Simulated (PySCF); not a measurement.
**MSi for M along the alkali metals**

PBE0 with triple-zeta basis sets in PySCF, for the lowest determinant that a PBE0 search found; no spin–orbit coupling. De refers to high-spin ground-configuration atoms. A positive dipole means M(−)Si(+).

```csv
M,basis,state (unpaired electrons),Re (Å),ωe (cm⁻¹),De (eV),μ (D)
Li,def2-TZVPP,"quartet (σ ↑, π ↑↑)",2.363,454,1.79,-5.99
Na,x2c-TZVPPall,"quartet (σ ↑, π ↑↑)",2.695,257,1.43,-7.11
K,def2-TZVPP,"quartet (σ ↑, π ↑↑)",3.051,204,1.59,-9.55
Rb,x2c-TZVPPall,"quartet (σ ↑, π ↑↑)",3.149,175,1.64,-9.79
Cs,x2c-TZVPPall,"quartet (σ ↑, π ↑↑)",3.262,166,1.81,-9.92
Fr,cc-pVTZ-X2C/cc-pVTZ-DK,"quartet (σ ↑, π ↑↑)",3.326,157,1.66,-9.61
```

The shortest bond is that of LiSi (2.363 Å), the longest that of FrSi (3.326 Å).

The rows differ in basis set, which adds steps of its own.

Down a group the atoms grow and get heavier, so bonds lengthen and wavenumbers fall; this series shows no clear exception.

These are scalar-relativistic numbers at best; spin–orbit coupling would shift them, the dissociation energy most. States were picked by a PBE0 search and need not be the measured ground states.
